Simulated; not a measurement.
All-electron atom: Nb4+ in [Ar] 3d10 4s2 4p5 4d2 (not the ground configuration).

All-electron calculation, scalar-relativistic Kohn-Sham, PBE, spin-unpolarised, spherical densities, finite nucleus; Fermi nuclear charge, rms radius 4.324 fm. Program: a radial shooting solver on a logarithmic mesh with Libxc functionals.

Energy parts (hartree):
total: -3815.23244
kinetic: 3928.38847
electron-nucleus: -9125.08611
Hartree: 1498.60552
exchange-correlation: -117.14032

Orbitals (lengths in bohr, moments of r in powers of bohr; <r^-3> diverges for s and p1/2; r(90%) holds 90 % of the orbital's charge):
orbital  occ.  eigenvalue (hartree)  <r^-3>  r(90%)
1s          2             -693.0580       -  0.0646
2s          2             -98.54049       -   0.244
2p          6             -88.19007    2347   0.224
3s          2             -17.96928       -   0.655
3p          6             -14.58441   384.4   0.674
3d         10              -9.05219   50.62   0.693
4s          2              -3.87145       -    1.64
4p          5              -2.95766   57.53    1.82
4d          2              -1.64261   4.986    2.40
4f          0              -0.67693  0.1425    4.54
5s          0              -1.30975       -    3.66
5p          0              -1.06390   11.75    4.14

The highest occupied level is 4d at -44.698 eV. The density falls to 0.001 e/bohr^3 at r = 3.11 bohr.

Time and hardware: the run behind this took 0.12 s on one thread (processor not recorded).
